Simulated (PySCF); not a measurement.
**[Ce(C4H4)H2]− relaxed at several levels**

Computed with PySCF 2.14.0, def2-SVP on the ligands, density fitting, scalar-relativistic core potentials, no spin-orbit coupling, vacuum. Each row is relaxed at its own level from the same template. Distances are means of the shortest metal–ligand contacts, charges and spins Mulliken's. lcecp potentials hold a fixed number of 4f electrons in the core, out of states, spins and gaps.

```csv
level,basis on the metal,point group,M–C4H4 (Å),M–H (Å),charge on M (e),"strongest infrared band, degenerate modes summed (cm⁻¹)",unstable modes (below −25 cm⁻¹)
PBE0,lcecp-1-SVP with ECP47,Cs,2.539,2.268,0.38,1065,0
```

Task: What does the calculation give for TPSS, lcecp-1-SVP with ECP47?

Result: point group: Cs, M–C4H4 (Å): 2.552, M–H (Å): 2.267, charge on M (e): 0.40, unstable modes (below −25 cm⁻¹): not given.
```xyz
11

Ce    0.1837    0.0000   -0.6713
C     0.6969    0.7550    1.7116
C    -0.7702    0.7078    1.8667
C    -0.7702   -0.7078    1.8667
C     0.6969   -0.7550    1.7116
H     1.4333    1.4346    2.1650
H    -1.5702    1.4588    1.7805
H    -1.5702   -1.4588    1.7805
H     1.4333   -1.4346    2.1650
H     1.7721    0.0000   -2.3351
H    -1.9306    0.0000   -1.3932
```

Moved off a saddle point of the template and relaxed again: PBE0, TPSS. One start shape was tried for each, so a minimum needn't be the lowest isomer.

Timing: 5 timed runs behind this (inputs of 11 atoms) took 25 s to 3.6 min of wall time each (median 79 s), on 2 threads of Arm Neoverse V1 or Intel Xeon 6975P-C (Granite Rapids). The hosts were shared, so the times are rough.
